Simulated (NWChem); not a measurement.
System meant: AlH₅SO₂; SMILES of its parts S.[OH][AlH][OH]

The following NWChem deck was run.

```
start job
memory heap 200 mb stack 900 mb global 1100 mb
geometry units angstroms noautosym nocenter noautoz
  Al     0.000328    -0.715542     0.336056
  H      0.021868    -0.548105     1.914098
  O      1.279114    -1.480329    -0.513855
  H      2.133492    -1.684649    -0.132284
  O     -1.525834    -0.749666    -0.490226
  H     -1.743547    -1.451640    -1.106957
  S      0.088546     1.822105    -0.331488
  H     -1.028031     1.330842    -0.933523
  H     -0.597286     2.216999     0.764211
end
basis spherical
  * library def2-svp
end
dft
  xc xtpss03 ctpss03
  iterations 150
end
property
  shielding
end
task dft property
```

End of the output:

```
 Vector   28  Occ=0.000000D+00  E= 2.608004D-02
              MO Center=  1.6D-01, -8.6D-01,  5.7D-02, r^2= 6.3D+00
   Bfn.  Coefficient  Atom+Function         Bfn.  Coefficient  Atom+Function
  ----- ------------  ---------------      ----- ------------  ---------------
     4      0.720267  1 Al s                 26     -0.531995  3 O  s
    65      0.503773  7 S  s                 81     -0.474138  8 H  s
    72     -0.412305  7 S  px                20     -0.403733  2 H  s
    39      0.377511  4 H  s                 86     -0.377929  9 H  s
    12     -0.366387  1 Al py                 3      0.249090  1 Al s

 center of mass
 --------------
 x =  -0.04586204 y =   0.06189687 z =  -0.33630899

 moments of inertia (a.u.)
 ------------------
         692.521639441725          37.707290449404          -8.253303318621
          37.707290449404         323.819378472851          21.256976751278
          -8.253303318621          21.256976751278         887.785662561962

     Multipole analysis of the density
     ---------------------------------

     L   x y z        total         alpha         beta         nuclear
     -   - - -        -----         -----         ----         -------
     0   0 0 0     -0.000000    -25.000000    -25.000000     50.000000

     1   1 0 0      0.012319      1.675037      1.675037     -3.337755
     1   0 1 0      0.596393     -1.473536     -1.473536      3.543465
     1   0 0 1     -0.109830      7.940689      7.940689    -15.991207

     2   2 0 0    -26.965908    -86.414237    -86.414237    145.862567
     2   1 1 0     -1.136252     12.263166     12.263166    -25.662584
     2   1 0 1      2.396072     -3.177406     -3.177406      8.750883
     2   0 2 0    -24.963305   -179.850295   -179.850295    334.737285
     2   0 1 1      1.157371      5.099920      5.099920     -9.042470
     2   0 0 2    -29.836199    -39.243014    -39.243014     48.649829

          -----------------------------------------
          Chemical Shielding Tensors (GIAO, in ppm)
          -----------------------------------------

 ------------------------------------------------------------------------
  xtpss03: d2 not coded                    0
 ------------------------------------------------------------------------
 ------------------------------------------------------------------------
  current input line :
    24: task dft property
 ------------------------------------------------------------------------
 ------------------------------------------------------------------------
 This error has not yet been assigned to a category
 ------------------------------------------------------------------------
 For more information see the NWChem manual at https://nwchemgit.github.io

0: xtpss03: d2 not coded:Received an Error in Communication
```

Find the fault in this run and fix the input.

The program stopped with an error. Cause: this functional's second derivatives, which shieldings need, aren't coded here; the fix takes a hybrid GGA instead. This input runs:
```
start job
memory heap 200 mb stack 900 mb global 1100 mb
geometry units angstroms noautosym nocenter noautoz
  Al     0.000328    -0.715542     0.336056
  H      0.021868    -0.548105     1.914098
  O      1.279114    -1.480329    -0.513855
  H      2.133492    -1.684649    -0.132284
  O     -1.525834    -0.749666    -0.490226
  H     -1.743547    -1.451640    -1.106957
  S      0.088546     1.822105    -0.331488
  H     -1.028031     1.330842    -0.933523
  H     -0.597286     2.216999     0.764211
end
basis spherical
  Al library def2-svp
  H library def2-svp
  O library def2-svp
  S library def2-svp
end
dft
  xc pbe0
  iterations 150
end
property
  shielding
end
task dft property
```
It converges to -793.44584 Ha (PBE0/def2-SVP, GIAO).
